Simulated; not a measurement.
All-electron atom: Tb4+ in [Xe] 4f7. Calculated with a radial shooting solver on a logarithmic mesh with Libxc functionals: Dirac Kohn-Sham, exchange-only B88, spin-unpolarised, spherical densities, finite nucleus; open shells are shared between the two j in proportion to 2j + 1; Fermi nuclear charge, rms radius 5.06 fm.

Spin-orbit splittings of the eigenvalues, e(l+1/2) - e(l-1/2), with zeta = 2 splitting/(2l+1) and mean radii in bohr:

shell  occ.  splitting (eV)  zeta (eV)  <r> j=l-1/2  <r> j=l+1/2
2p        6           746.7      497.8      0.07589      0.08284
3p        6           154.1      102.7       0.2286       0.2418
3d       10           33.61      13.44       0.2141       0.2182
4p        6           34.65      23.10       0.5507       0.5804
4d       10           6.314      2.526       0.6123       0.6226
4f        7          0.9152     0.2615       0.7776       0.7863
5p        6           5.302      3.534        1.397        1.476

Run time: the calculation behind this took 0.19 s of wall time on one thread (processor not recorded).
